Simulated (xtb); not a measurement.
C$_{2}$H$_{6}$Sb, charge -1, singlet, geometry from GFN2-xTB of the parent state (a state made from the parent by changing its charge); GFN0-xTB (xtb).

Input for xtb:
```
$ xtb mol.xyz --gfn 0 --chrg -1 --uhf 0 --json

# file mol.xyz
9

Sb     0.27142244    -0.02924782     0.31902923
C      0.47776629     0.26539580    -1.83488527
H      1.52467652     0.35027894    -2.09945736
H     -0.03861369     1.17178323    -2.13032096
H      0.04476422    -0.57752684    -2.36162937
C     -1.90478649    -0.11162358     0.15756945
H     -2.19177955    -0.93144149    -0.49127743
H     -2.27515745     0.81786858    -0.25996902
H     -2.34431331    -0.26195687     1.13605841
```

**Question.** What does xtb print? Leave out banner, timings and long lists.

**Answer.** 
```
   ID    Z sym.   atoms
    1   51 Sb     1
    2    6 C      2, 6
    3    1 H      3-5, 7-9

           -------------------------------------------------
          |                Calculation Setup                |
           -------------------------------------------------

           -------------------------------------------------
          |                 G F N 0 - x T B                 |
           -------------------------------------------------

          ...................................................
          :                      SETUP                      :
          :.................................................:
          :  # basis functions                  30          :
          :  # atomic orbitals                  29          :
          :  # shells                           19          :
          :  # electrons                        20          :
          :  electronic temp.          300.0000000     K    :
          :  accuracy                    1.0000000          :
          :  -> integral cutoff          0.2500000E+02      :
          :  -> integral neglect         0.1000000E-07      :
          ...................................................

         :::::::::::::::::::::::::::::::::::::::::::::::::::::
         ::                     SUMMARY                     ::
         :::::::::::::::::::::::::::::::::::::::::::::::::::::
         :: total energy             -11.501125833915 Eh    ::
         :: gradient norm              0.031558960155 Eh/a0 ::
         :: HOMO-LUMO gap              2.878415720650 eV    ::
         ::.................................................::
         :: H0 energy                -10.528016987194 Eh    ::
         :: repulsion energy           0.129006843876 Eh    ::
         :: electrostat energy        -1.099838656050 Eh    ::
         :: -> Gsolv                   0.000000000000 Eh    ::
         ::    -> Gsasa                0.000000000000 Eh    ::
         ::    -> Gshift               0.000000000000 Eh    ::
         :: dispersion energy         -0.002277034547 Eh    ::
         :: short-range corr.          0.000000000000 Eh    ::
         :: add. restraining           0.000000000000 Eh    ::
         :: total charge              -1.000000000000 e     ::
         :::::::::::::::::::::::::::::::::::::::::::::::::::::

           -------------------------------------------------
          |                Property Printout                |
[...]
        29                          0.6373032              17.3419
      -------------------------------------------------------------
                  HL-Gap            0.1057798 Eh            2.8784 eV
             Fermi-level            0.0000000 Eh            0.0000 eV

     #   Z          covCN         q      C6AA      α(0)
     1  51 Sb       1.777    -0.038   456.869    41.438
     2   6 C        3.662    -0.481    35.528     8.646
     3   1 H        0.926    -0.024     3.516     2.932
     4   1 H        0.926     0.012     2.858     2.644
     5   1 H        0.926     0.012     2.858     2.644
     6   6 C        3.662    -0.481    35.528     8.646
     7   1 H        0.926     0.012     2.858     2.644
     8   1 H        0.926     0.012     2.858     2.644
     9   1 H        0.926    -0.024     3.516     2.932

 Mol. C6AA /au·bohr⁶  :       1894.095385
 Mol. C8AA /au·bohr⁸  :     102529.498816
 Mol. α(0) /au        :         75.168552

Wiberg/Mayer (AO) data.
largest (>0.10) Wiberg bond orders for each atom

 ---------------------------------------------------------------------------
     #   Z sym  total        # sym  WBO       # sym  WBO       # sym  WBO
 ---------------------------------------------------------------------------
     1  51 Sb   2.024 --     2 C    0.977     6 C    0.977
     2   6 C    3.933 --     4 H    0.981     5 H    0.981     3 H    0.978
                             1 Sb   0.977
     3   1 H    0.982 --     2 C    0.978
     4   1 H    0.995 --     2 C    0.981
     5   1 H    0.995 --     2 C    0.981
     6   6 C    3.933 --     7 H    0.981     8 H    0.981     9 H    0.978
                             1 Sb   0.977
     7   1 H    0.995 --     6 C    0.981
     8   1 H    0.995 --     6 C    0.981
     9   1 H    0.982 --     6 C    0.978
 ---------------------------------------------------------------------------

Topologies differ in total number of bonds
Writing topology from bond orders to xtbtopo.mol

 dipole moment from electron density (au)
     X       Y       Z
   0.0769  -0.0083   0.0904  total (Debye):    0.302

           -------------------------------------------------
          | TOTAL ENERGY              -11.501125833915 Eh   |
          | GRADIENT NORM               0.031558960155 Eh/α |
          | HOMO-LUMO GAP               2.878415720650 eV   |
           -------------------------------------------------

normal termination of xtb
```
